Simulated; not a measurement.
A set of 12 reactions (redistribution), with CCSD(T)/CBS values in kJ/mol:

| reaction | ΔE |
| --- | --- |
| `[NH2][SnH]([F])[O][SiH3]` + `CC[AsH][SiH3]` → `[SiH3]C[AsH][SiH3]` + `C[O][SnH]([NH2])[F]` | 161.9 |
| `FC[SiH]1CC1` + `OC(F)(F)[SiH3]` → `F[SiH]1CC1` + `OC(F)([SiH3])CF` | -157.4 |
| `BN(C)[SiH2]Cl` + `F[SiH2]SS` → `SS[SiH2]Cl` + `BN(C)[SiH2]F` | -4.7 |
| `C[CH2][AlH][SeH]` + `N[SiH2]OBF` → `N[SiH2][AlH][SeH]` + `CCOBF` | 186.9 |
| `F[SiH2][N]([SiH3])[GaH2]` + `[SiH3]C1CO1` → `F[SiH2]C1CO1` + `[SiH3][N]([SiH3])[GaH2]` | 19.7 |
| `NB(Cl)Br` + `[SiH3]OBCl` → `NB(Br)O[SiH3]` + `ClBCl` | 11.2 |
| `FB(Cl)O[SiH3]` + `[F][SnH3]` → `FB(F)Cl` + `[SiH3][O][SnH3]` | 11.4 |
| `CBN[SiH3]` + `CSB[SiH3]` → `[SiH3]BS[SiH3]` + `CBNC` | 17.9 |
| `B[SiH](F)C=C` + `CO[CH2][AlH][OH]` → `C=C[SiH](F)OC` + `B[CH2][AlH][OH]` | -292.0 |
| `O[SiH](F)N[SiH3]` + `C[SiH](O)O[SiH2]O` → `C[Si@H](O)O[Si@@H](O)F` + `O[SiH2]N[SiH3]` | -6.1 |
| `BrB(Br)Br` + `[OH][GaH][Cl]` → `BrBBr` + `[OH][Ga]([Cl])[Br]` | -49.6 |
| `[NH2][SnH]([OH])[F]` + `F[C@H]1C[Si@@H]1Cl` → `[NH2][SnH]([OH])[Cl]` + `F[C@H]1C[Si@@H]1F` | -62.9 |

Isolated molecules relaxed with PBE0-D4/def2-TZVP; ΔE leaves out vibrations. CCSD(T)/CBS adds triple-zeta CCSD(T) − MP2 to the extrapolated MP2 energy (def2 sets, frozen cores). This one scheme is used for every species. Functionals use def2-TZVPP. B3LYP here is the variant with VWN-RPA as its local correlation; programs differ in this. def2 core potentials past Kr. For As, Br, Ga, Se, Sn outer-core shells are correlated without core-valence functions, which leaves a few kJ/mol of doubt a bond. Scalar relativity is left out up to krypton. One conformer a species, not always the lowest.

Q: Give the mean, mean absolute and largest difference (level minus CCSD(T)/CBS, kJ/mol) for: PBE-D4, PBE0-D4, ωB97M-V, B2PLYP, PBE, r2SCAN, B3LYP, HF/def2-TZVPP, SCS-MP2/def2-TZVPP, CCSD/def2-TZVPP, HF/def2-QZVPP, MP2/def2-QZVPP, HF/CBS(def2), MP2/CBS(def2). (Estimate.)

A: The calculation gave: 
```json
{"level": "PBE-D4", "mean": "1.0", "mean absolute": "10.8", "largest": "-29.9"}
{"level": "PBE0-D4", "mean": "-0.1", "mean absolute": "6.5", "largest": "-20.5"}
{"level": "ωB97M-V", "mean": "1.3", "mean absolute": "2.2", "largest": "9.6"}
{"level": "B2PLYP", "mean": "0.4", "mean absolute": "1.6", "largest": "6.2"}
{"level": "PBE", "mean": "1.1", "mean absolute": "10.9", "largest": "-31.0"}
{"level": "r2SCAN", "mean": "0.7", "mean absolute": "3.4", "largest": "12.2"}
{"level": "B3LYP", "mean": "0.7", "mean absolute": "4.8", "largest": "12.6"}
{"level": "HF/def2-TZVPP", "mean": "-1.7", "mean absolute": "6.6", "largest": "-30.0"}
{"level": "SCS-MP2/def2-TZVPP", "mean": "0.0", "mean absolute": "2.4", "largest": "6.8"}
{"level": "CCSD/def2-TZVPP", "mean": "-0.9", "mean absolute": "2.2", "largest": "-7.6"}
{"level": "HF/def2-QZVPP", "mean": "-1.4", "mean absolute": "6.6", "largest": "-29.1"}
{"level": "MP2/def2-QZVPP", "mean": "0.4", "mean absolute": "4.3", "largest": "14.7"}
{"level": "HF/CBS(def2)", "mean": "-1.4", "mean absolute": "6.6", "largest": "-29.0"}
{"level": "MP2/CBS(def2)", "mean": "0.6", "mean absolute": "4.5", "largest": "15.6"}
```

The largest T1 diagnostic in the set is 0.015, for `[SiH3]BS[SiH3]` (customary mark 0.02).

CCSD(T)/CBS is a level of theory with its own doubt, and the functionals carry their triple-zeta basis error, so these figures describe this set and don't rank the functionals.

Wall times of runs on species here (4 to 14 atoms): PBE-D4/def2-TZVPP single point (48 runs), 1 to 9.6 s each on 2 to 4 threads, plus one NVIDIA H100 GPU for 4 of the runs; B97M-V/def2-TZVPP single point (31 runs), 2.6 to 13 s each on 2 to 4 threads; CCSD(T)/def2-QZVPP single point (3 runs), 5 to 17 s each on one NVIDIA H100 GPU, with 2 threads; MP2/def2-QZVPP single point (45 runs), 3.6 to 43 s each on 2 to 4 threads, plus one NVIDIA H100 GPU for 5 of the runs; PBE0-D4/def2-TZVP relaxation (48 runs), 4.6 s to 2.9 min each on 2 to 4 threads, plus one NVIDIA H100 GPU for 5 of the runs; PBE0-D4/def2-TZVP vibrational analysis (31 runs), 13 s to 3.7 min each on 2 to 4 threads. They ran on various AMD EPYC, Arm Neoverse and Intel Xeon processors (where recorded). Some hosts and some GPUs were shared, and the program was a development build.
